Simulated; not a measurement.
Results of a calculation; reference values are marked as such.
All-electron atom: Es15+ in [Hg] 5f4 (the NIST ground configuration). Code: a radial shooting solver on a logarithmic mesh with Libxc functionals. Model: non-relativistic Kohn-Sham, PBE, spin-polarised, spherical densities, point nucleus; open shells are filled with parallel spins first (spin-orbit coupling, left out, can overturn this in heavy ions); relativity is left out, which matters for an element this heavy.

Normalised radial functions P(r) = r R(r), r in bohr:

| r | 5p up |
|---|---|
| 0.001373 | 0.0045 |
| 0.002097 | 0.0102 |
| 0.003205 | 0.0226 |
| 0.004897 | 0.0484 |
| 0.007483 | 0.0990 |
| 0.01143 | 0.1882 |
| 0.01747 | 0.3170 |
| 0.02691 | 0.4336 |
| 0.04113 | 0.3717 |
| 0.06284 | -0.0448 |
| 0.09603 | -0.5719 |
| 0.1467 | -0.3110 |
| 0.2242 | 0.7241 |
| 0.3426 | 0.4371 |
| 0.5236 | -1.1741 |
| 0.8 | -1.2551 |
| 1.222 | -0.3302 |
| 1.883 | -0.0177 |
| 2.877 | -0.0001 |

5p up: eigenvalue -519.74 eV, 3 radial nodes at r = 0.0608, 0.167, 0.385 bohr, <r> = 0.680 bohr, 90 % of the charge inside 0.959 bohr.

Time and hardware: the calculation behind this took 0.32 s of wall time on one thread (processor not recorded).
